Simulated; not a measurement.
AlMe2(chelate): B3LYP-D4/6-31G single points on relaxed structures, gas phase. Binding counts from free atoms in the multiplicity of their measured ground term, without zero-point energy. The structures are stationary points that may keep the symmetry of their start.

(1) Estimate the order by LUMO (eV), lowest first.
A. AlMe2(acac) (C7H13AlO2) (singlet)
B. AlMe2(k2-BH4) (C2H10AlB) (singlet)
C. AlMe2(OAc) (C4H9AlO2) (singlet)

(1) A (-1.93), C (-0.84), B (-0.51).

In full:

```csv
species,atoms,state,geometry,HOMO (eV),LUMO (eV),gap (eV),binding per atom (eV),point group (within 0.1 Å)
AlMe2(k2-BH4) (C2H10AlB),14,singlet,r2SCAN-D4/def2-SVP,-7.81,-0.51,7.31,3.49,–
AlMe2(OAc) (C4H9AlO2),16,singlet,PBE-D4/def2-SVP,-7.37,-0.84,6.54,4.06,–
AlMe2(acac) (C7H13AlO2),23,singlet,PBE-D4/def2-SVP,-6.33,-1.93,4.41,4.25,–
```

The gap (eV) runs from 4.41 (AlMe2(acac)) to 7.31 (AlMe2(k2-BH4)).

Run times: 9 of the runs behind this took 0.7 to 23 s of wall time each (median 7 s), on 2 to 4 threads of AMD EPYC 7R13 or Arm Neoverse V2, plus one NVIDIA H100 GPU for 3 of the runs. Shared hosts and GPUs; development build.
